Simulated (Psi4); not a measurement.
F5Nb (SMILES [F][Nb]([F])([F])([F])[F]), singlet, at a GFN2-xTB geometry (such geometries of metal compounds can be far from the true shape) (all electrons, no relativity); HF/3-21G in Psi4 1.11.

A correct input:

Psi4 was given this input:
```
memory 2 GB

molecule mol {
0 1
Nb   -0.000000   -0.000000    0.000000
F     1.478714   -0.914668   -0.530257
F    -0.329884    0.246599    1.770522
F    -1.148830    0.668069   -1.240266
F    -0.928719   -1.524184    0.039250
F     0.928719    1.524184   -0.039250
}

set {
  basis 3-21g
  reference rhf
  scf_type pk
}

energy('scf')
print_variables()
```

It converges to -4230.57591 Eh.

Edit:
```diff
   reference rhf
-  scf_type pk
+  scf_type conv
 }
```

Q: Predict the outcome of the edited job.

A: scf_type has a value that isn't offered. The program stops before any SCF cycle: `Fatal Error: CONV is not a valid choice`.

Edit:
```diff
 molecule mol {
-0 1
+0 3
   basis 3-21g
-  reference rhf
+  reference uhf
   scf_type pk
```

Q: What happens when this is run?

A: The multiplicity was typed as 3. The run ends without an error, but with the wrong result: -4230.37140 Eh against -4230.57591 Eh for the correct input (128.3 kcal/mol).

Edit:
```diff
 0 1
-Nb   -0.000000   -0.000000    0.000000
-F     1.478714   -0.914668   -0.530257
-F    -0.329884    0.246599    1.770522
-F    -1.148830    0.668069   -1.240266
-F    -0.928719   -1.524184    0.039250
-F     0.928719    1.524184   -0.039250
+Nb   -0.00000000   -0.00000000    0.00000000
+F     2.79436402   -1.72847169   -1.00203990
+F    -0.62339068    0.46600510    3.34580215
+F    -2.17097335    1.26246661   -2.34376225
+F    -1.75502454   -2.88029044    0.07417177
+F     1.75502454    2.88029044   -0.07417177
 }
```

Q: What does the program do after this edit?

A: Coordinates in bohr were typed where the program reads ångström. The run doesn't converge: `Could not converge SCF iterations in 100 iterations.`.

Edit:
```diff
+symmetry d2h
 }
```

Q: Predict the outcome of the edited job.

A: A point group was forced that the molecule lacks. The program stops before any SCF cycle: `Fatal Error: User specified point group (D2h) is not a subgroup of the highest`.
